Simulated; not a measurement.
Trial structure: Digermane (intended: SMILES [GeH3][GeH3]), torsions set: H3-Ge1-Ge2-H6 = 0 deg.

```xyz
8

Ge    -1.1754     0.1167    -0.0203
Ge     1.1759    -0.1167     0.0202
H     -1.8299    -0.6886    -1.1007
H     -1.6259     1.5278    -0.2441
H     -1.8330    -0.3148     1.2546
H      1.6956    -1.0386    -1.0400
H      1.6921    -0.6638     1.3158
H      1.9006     1.1781    -0.1852
```
Charge 0, spin multiplicity 1.

The numbers are results of PBE/def2-TZVP, restricted, not measurements.

After 5 energy evaluations the energy has fallen by 4.38 kcal/mol and the intended bonds are there. The end point (D3h): first-order saddle, 101i cm⁻¹. The set torsions now read 0°. The lowest imaginary mode moves all six H atoms equally, twisting the two GeH3 groups against each other. The symmetry of the start probably held the run here.
Pushed off the saddle, the structure relaxes by a further 0.61 kcal/mol and now the bonds are those of the previous point (now against before: another conformation, H–Ge–Ge–H torsions 60° against 0/120°). The end point (D3d): minimum. The set torsions now read 60°.

Final geometry:
```xyz
8

Ge    -1.2113     0.1200    -0.0207
Ge     1.2113    -0.1200     0.0207
H     -1.8742    -1.1734    -0.5523
H     -1.6228     1.2951    -0.9398
H     -1.7518     0.3984     1.4025
H      1.7513    -0.4033    -1.4016
H      1.6231    -1.2920     0.9438
H      1.8743     1.1752     0.5477
```

Bonds are judged by distance (1.2 times the sum of covalent radii, 1.32 for bridging hydrogen, 1.5 where pieces are held stiffly; atoms across a flat four-ring of two O, N, S or halogen bridges, and doubly bridged s-block atoms, are not joined).
